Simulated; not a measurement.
```yaml
crystal:
  periodic: [false, false, false]
  atoms:
    - {symbol: C, position_ang: [-4.783711, 2.093646, -0.698610]}
    - {symbol: B, position_ang: [-2.587028, 1.054306, 1.718619]}
    - {symbol: Al, position_ang: [0.594679, -2.345040, 1.343471]}
    - {symbol: Si, position_ang: [5.500754, -1.459419, -0.805671]}
    - {symbol: H, position_ang: [-3.683313, 4.041734, -1.648712]}
    - {symbol: H, position_ang: [-5.211981, 0.591700, -2.520839]}
    - {symbol: H, position_ang: [-6.865584, 2.926697, 0.175397]}
    - {symbol: H, position_ang: [-2.595197, 2.481580, 3.957918]}
    - {symbol: H, position_ang: [-0.031839, -5.615023, 2.468962]}
    - {symbol: H, position_ang: [6.027615, 1.678268, -1.611676]}
    - {symbol: H, position_ang: [5.896171, -3.225020, -3.549635]}
    - {symbol: H, position_ang: [7.908611, -2.344649, 1.245573]}
basis:
  gaussian: {orbitals: "6-31G*"}
hamiltonian: {xc: {name: B97}}
```

```sh
$ dft run in.yaml --threads 2 --pin off --events-out ev --progress --plain --max-ram 4352MiB
```

It prints (some lines left out):

```
Functional definition: B97
886 factors; integrals over basis functions are off by at most 5.5e-4 eV
mean field evaluation 1: about -16260.3552 eV, gradient 3.3e1 eV
mean field evaluation 2: about -16005.0634 eV, gradient 1.7e2 eV
mean field evaluation 4: about -16111.1295 eV, gradient 1.4e2 eV
mean field evaluation 8: about -16272.8117 eV, gradient 8.6e-1 eV
mean field evaluation 16: about -16265.5881 eV, gradient 2.0e1 eV
mean field evaluation 32: about -16270.9980 eV, gradient 1.2e1 eV
mean field evaluation 64: about -16272.7019 eV, gradient 1.4e0 eV
mean field -16272.83526915 eV, -598.0156660174 hartree, gradient 2.7e-5 eV, S^2 0.000000; 6 other end points of the search recorded, 0 dependent functions left out
reference -16272.83531759 eV, -598.0156677975 hartree; 23, 23 occupied and 61, 61 virtual orbitals, 886 factors
Total energy: -16272.83531759 eV, -598.0156677975 hartree
```

Q: What is wrong with this run?

A: The geometry is stretched to more than twice its size. Self-consistency was reached. The result belongs to that input, not to the molecule as meant.
